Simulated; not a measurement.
Program: an electronic-structure code.

input.yaml

```yaml
crystal:
  periodic: [false, false, false]
  atoms:
    - { symbol: B, position_ang: [-0.058737, -0.44892, -0.07328] }
    - { symbol: Cl, position_ang: [-0.291933, -1.2791, 1.510014] }
    - { symbol: O, position_ang: [1.191153, -0.121079, -0.48254] }
    - { symbol: H, position_ang: [1.876471, -0.428425, 0.12197] }
    - { symbol: O, position_ang: [-1.104976, -0.172074, -0.872592] }
    - { symbol: H, position_ang: [-1.957117, -0.380529, -0.472745] }
    - { symbol: S, position_ang: [-0.074499, 2.661287, 1.404133] }
    - { symbol: H, position_ang: [0.784359, 2.143995, 0.49833] }
    - { symbol: H, position_ang: [0.235082, 1.703044, 2.303509] }
basis:
  gaussian: { orbitals: def2-SVP }
hamiltonian:
  xc: r2scan
  dispersion: d4
neb:
  order_check: false
  images: 5
  f_tol: 0.05
  max_iterations: 8
  final_atoms:
    - { symbol: B, position_ang: [-0.0245935, 0.60022788, -0.19236791] }
    - { symbol: Cl, position_ang: [-0.22209477, -0.5999334, 2.95805035] }
    - { symbol: O, position_ang: [1.21326852, 0.08771505, -0.42653305] }
    - { symbol: H, position_ang: [1.22743785, -0.7868553, -0.83421946] }
    - { symbol: O, position_ang: [-1.22310396, 0.0640758, -0.53746491] }
    - { symbol: H, position_ang: [-1.18785533, -0.81381379, -0.93472003] }
    - { symbol: S, position_ang: [-0.123852, 2.21667188, 0.68952571] }
    - { symbol: H, position_ang: [1.21381485, 2.33685386, 0.83617282] }
    - { symbol: H, position_ang: [-0.27321867, 0.57325702, 2.37835549] }
  initial_path:
    images:
      - { positions_ang: [[-0.058737, -0.44892, -0.07328], [-0.291933, -1.2791, 1.510014], [1.191153, -0.121079, -0.48254], [1.876471, -0.428425, 0.12197], [-1.104976, -0.172074, -0.872592], [-1.957117, -0.380529, -0.472745], [-0.074499, 2.661287, 1.404133], [0.784359, 2.143995, 0.49833], [0.235082, 1.703044, 2.303509]] }
      - { positions_ang: [[-0.02864391, -0.29940849, -0.04995197], [-0.24772869, -0.8503678, 1.73948741], [1.23037239, -0.08801453, -0.52174257], [1.78621678, -0.61191019, -0.16090005], [-1.11130225, -0.10926899, -0.85211728], [-1.85912587, -0.52754147, -0.53042272], [-0.01543235, 2.4662411, 1.16575866], [0.70378963, 2.13297969, 1.00473968], [0.14165728, 1.56548967, 2.14194785]] }
      - { positions_ang: [[0.00144917, -0.14989697, -0.02662394], [-0.20352438, -0.4216356, 1.96896082], [1.26959178, -0.05495005, -0.56094515], [1.69596256, -0.79539537, -0.44377011], [-1.11762851, -0.04646398, -0.83164256], [-1.76113474, -0.67455394, -0.58810044], [0.0436343, 2.2711952, 0.92738433], [0.62322025, 2.12196437, 1.51114936], [0.04823255, 1.42793534, 1.98038669]] }
      - { positions_ang: [[0.03154226, -0.00038546, -0.00329591], [-0.15932006, 0.0070966, 2.19843423], [1.30881117, -0.02188558, -0.60014772], [1.60570835, -0.97888056, -0.72664016], [-1.12395476, 0.01634103, -0.81116784], [-1.66314361, -0.8215664, -0.64577817], [0.10270095, 2.07614929, 0.68900999], [0.54265088, 2.11094906, 2.01755904], [-0.04519217, 1.29038101, 1.81882554]] }
      - { positions_ang: [[0.01283034, 0.19981899, -0.06631991], [-0.18024497, -0.19524673, 2.4516396], [1.27696362, 0.01464797, -0.54227616], [1.47961818, -0.91487214, -0.76249993], [-1.1570045, 0.03225262, -0.71993353], [-1.50471418, -0.8189822, -0.74209212], [0.0271833, 2.12299016, 0.68918189], [0.7663722, 2.18625066, 1.62376364], [-0.121201, 1.05133968, 2.00533552]] }
      - { positions_ang: [[-0.00588158, 0.40002343, -0.12934391], [-0.20116987, -0.39759007, 2.70484498], [1.24511607, 0.05118151, -0.48440461], [1.35352802, -0.85086372, -0.79835969], [-1.19005423, 0.04816421, -0.62869922], [-1.34628476, -0.81639799, -0.83840608], [-0.04833435, 2.16983102, 0.6893538], [0.99009353, 2.26155226, 1.22996823], [-0.19720984, 0.81229835, 2.19184551]] }
      - { positions_ang: [[-0.0245935, 0.60022788, -0.19236791], [-0.22209477, -0.5999334, 2.95805035], [1.21326852, 0.08771505, -0.42653305], [1.22743785, -0.7868553, -0.83421946], [-1.22310396, 0.0640758, -0.53746491], [-1.18785533, -0.81381379, -0.93472003], [-0.123852, 2.21667188, 0.68952571], [1.21381485, 2.33685386, 0.83617282], [-0.27321867, 0.57325702, 2.37835549]] }
  spring: -5.0
```

Launched with:

```bash
$ dft run input.yaml --threads 4 --pin off --max-ram 5120MiB --backend cpu --events-out ev --progress --plain --runs-dir out
```

Question: Does this input run?

Answer: The program refused the input.

```
Error: invalid value for `neb.spring`: must be finite and > 0; got -5 eV/Å²
```

The r2SCAN-D4/def2-SVP path search behind this (9 atoms in its input) lasted 0.02 s of wall time on 4 threads of Arm Neoverse V2. The host was shared, so the time is rough. The program was a development build.
